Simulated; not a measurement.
Two structures of CH3BBrF, closed shell, reached by relaxing down either side of one saddle point (PBE0-D4/def2-TZVP). Energies are electronic, without zero-point energy. Basis: def2-TZVPP and def2-QZVPP; cores frozen in the correlated methods. Filled d shells of the heavier atoms are correlated. The def2 sets are not built for correlating such inner shells, so the correlated values are less sure here. Extrapolation: Hartree–Fock as exp(−7.88 √X), correlation as X^−2.97. First:

B1  (-0.055, 0.800, -0.135)
Br2  (1.301, 1.541, -1.287)
C3  (-0.087, -0.711, 0.213)
H4  (0.836, -0.995, 0.727)
F5  (-0.941, 1.650, 0.339)
H6  (-0.118, -1.313, -0.700)
H7  (-0.938, -0.973, 0.843)
(Å)

Second:

```csv
atom,x (Å),y (Å),z (Å)
B1,-1.0853,0.5788,0.2975
Br2,2.6041,0.6211,-0.7192
C3,-0.5096,-0.6712,0.1426
H4,1.2634,0.1528,-0.3495
F5,-1.5547,1.7554,0.4230
H6,-0.6058,-1.2216,-0.7861
H7,-0.1123,-1.2152,0.9917
```

Problem. Which bonds change from the first to the second?

Solution. CH₃BBrF ([CH3][B]([F])[Br]) → CH₂BF ([CH2][B][F]) + HBr; bonds formed: Br2–H4; bonds broken: B1–Br2, C3–H4.

Problem. Give the saddle point's structure and its height above each. (An estimate is asked for; the value comes from the calculation.)

Solution. By the calculation: 3.489 eV above the first and 0.290 eV above the second (CCSD(T) at an estimated basis limit (MP2 extrapolated from triple and quadruple zeta, plus CCSD(T) − MP2 in triple zeta)).
```
7
angstrom
B -0.5658 0.6030 0.1270
Br 1.7970 1.0564 -1.0213
C -0.4600 -0.7976 0.1566
H 1.1398 0.0734 -0.0224
F -0.8858 1.7961 0.4641
H -0.0444 -1.3910 -0.6452
H -0.9810 -1.3403 0.9412
```

No T1 diagnostic of these runs exceeds 0.012.

Labels in which every atom is bracketed show which atoms are joined, not bond orders.

For scale, one of the runs: CCSD(T)/def2-TZVPP, 183 basis functions, launched by `dft run in.yaml --threads 4 --pin off --events-out ev --progress --plain --max-ram 9574MiB`. The run took 69 s on 4 CPU threads of an Intel Xeon (shared host), with 2 GiB of host memory at its peak.
